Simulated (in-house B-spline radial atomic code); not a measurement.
U8+: [Xe] 4f14 5d10 6s2 6p4

All numbers are computed (Dirac-Kohn-Sham BP86, spherical fractional occupations; Fermi nucleus of rms radius 5.8571 fm) with a radial B-spline atomic code at the basis-set limit, not measured.

Screening seen three ways: the hydrogenic charge with the same mean radius, Z_r = [3n² - l(l+1)]/(2<r>), the one with the same energy, Z_e = n√(-2ε), and Slater's rules. Values are occupation-weighted means over j. An effective charge above Z reflects the relativistic contraction of the inner shells.

```csv
shell,electrons,ε (eV),<r> (bohr),Z_r,Z_e,Slater
1s,2,-115770,0.01366,109.80,92.24,91.70
2s,2,-21712,0.05655,106.10,79.90,87.85
2p,6,-18412,0.05258,95.09,73.57,87.85
3s,2,-5564,0.1472,91.70,60.67,80.75
3p,6,-4630.5,0.1505,83.06,55.34,80.75
3d,10,-3672.9,0.1383,75.91,49.29,70.85
4s,2,-1499.3,0.32,74.99,41.99,64.25
4p,6,-1189.2,0.3425,67.15,37.40,64.25
4d,10,-835.09,0.358,58.66,31.34,52.85
4f,14,-480.95,0.3547,50.75,23.78,41.45
5s,2,-416.57,0.6656,56.34,27.67,34.35
5p,6,-318.56,0.742,49.19,24.19,34.35
5d,10,-204.17,0.8661,39.83,19.37,20.85
6s,2,-143.39,1.365,39.55,19.48,14.95
6p,4,-114.46,1.562,33.93,17.40,14.95
```

The least bound orbital is 6p3/2 at -110.2 eV, and it is also the most diffuse (<r> = 1.609 bohr).

Spin-orbit splittings of the orbital energies (j = l + 1/2 above j = l - 1/2 when positive): 2p 3828 eV, 3p 881.9 eV, 3d 178.9 eV, 4p 230 eV, 4d 42.34 eV, 4f 11.04 eV, 5p 55.16 eV, 5d 8.434 eV, 6p 12.75 eV.

For the 1s electron the small component carries 12.7 % of the norm, the zero-frequency Breit interaction raises the level by 511.2 eV, self-energy by 350.4 eV, and vacuum polarisation lowers it by 87.3 eV.

Run time: the run behind this needed 2.3 s (wall time) on one thread (processor not recorded).
